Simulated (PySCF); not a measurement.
**C8H11: g tensor and hyperfine couplings**

Compound: C8H11 (doublet state).
Bonds: C1–C2, C2–C3 (double), C3–C4, C4–C5 (double), C5–C6, C6–C7, C6–C8, C2–C6. Hydrogens: H9, H10, H11 on C1; H12 on C3; H13 on C5; H14, H15, H16 on C7; H17, H18, H19 on C8.

The species is `CC1=C[C]=CC1(C)C` [radical].

Method: UKS B3LYP, pcH-1 on C H, non-relativistic, mean-field spin-orbit, GIAO (PySCF 2.14.0). Geometry: GFN2-xTB; no solvent, vibrations or thermal averaging. A GFN2-xTB geometry isn't a minimum of the functional, and hyperfine couplings can be far from their values at a DFT geometry. No stability test was run, so a lower SCF solution isn't excluded.

```json
{
 "g1, g2, g3": "2.00160, 2.00216, 2.00264",
 "g_iso": "2.00213",
 "Form of g": "rhombic: the two nearest values differ by 46 % of g3 − g1",
 "⟨S²⟩": "0.7594 (exact 0.7500)"
}
```

Hyperfine couplings atom by atom, in G; T1 to T3 are the principal values of the dipolar part (MHz turned into gauss with g_iso; 10 G = 1 mT):

```csv
atom,isotope,a_iso,T1,T2,T3,Mulliken spin population
C1,13C,1.4,-0.4,-0.3,0.7,0.00
C2,13C,16.5,-1.6,0.3,1.3,0.05
C3,13C,16.7,-3.8,-1.7,5.5,-0.03
C4,13C,148.6,-27.9,-21.0,49.0,1.00
C5,13C,4.5,-8.2,0.3,7.9,-0.13
C6,13C,20.9,-3.0,-2.5,5.5,0.07
C7,13C,-0.7,-0.2,-0.2,0.4,0.00
C8,13C,-0.7,-0.2,-0.2,0.4,0.00
H9,1H,0.2,-0.5,-0.4,0.9,0.00
H10,1H,1.4,-0.4,-0.3,0.8,0.00
H11,1H,1.4,-0.4,-0.3,0.8,0.00
H12,1H,3.6,-2.4,-1.9,4.2,0.00
H13,1H,13.8,-2.3,-1.7,4.0,0.02
H14,1H,2.5,-0.4,-0.3,0.7,0.00
H15,1H,0.1,-0.5,-0.3,0.8,0.00
H16,1H,0.5,-0.7,-0.5,1.1,0.00
H17,1H,0.5,-0.7,-0.5,1.1,0.00
H18,1H,2.5,-0.4,-0.3,0.7,0.00
H19,1H,0.1,-0.5,-0.3,0.8,0.00
```

The largest Mulliken spin populations are on C4 (+1.00), C5 (-0.13) and C6 (+0.07). C4 is the only atom above +0.15.

Axes: g1 points within 10° of the C5–H13 bond.

Under fast tumbling the dipolar parts average out, and these isotropic splittings remain: 1 × 1H (H13, I = 1/2, 2 lines) with 1.38 mT, 1 × 1H (H12, I = 1/2, 2 lines) with 0.36 mT, 6 × 1H (H14 (×6), I = 1/2, 7 lines) with 0.10 mT and 3 × 1H (H9/H10/H11, I = 1/2, 4 lines) with 0.10 mT.

Nuclei that the bonding pattern makes equivalent are averaged, as if the motion that swaps them (rotation, inversion, ring flip) were fast. The six 1H nuclei of mean +2.9 MHz run from 0.2 to 7.1 MHz in the frozen geometry.

The 13C coupling of C4 (416.4 MHz) shows only in satellite lines or after enrichment, since that isotope makes up about 1.07 % of natural carbon.

β density exceeds α density at some nuclei, such as C7/C8 (-0.0017), spin density in bohr⁻³. In a single determinant that takes different orbitals for the two spins, that is spin polarisation.

Timing: the PySCF run behind this (19 atoms in its input) took 1.7 min of wall time on one thread of Arm Neoverse V1, with a peak memory of 0.98 GiB. The host was shared, so the time is rough.
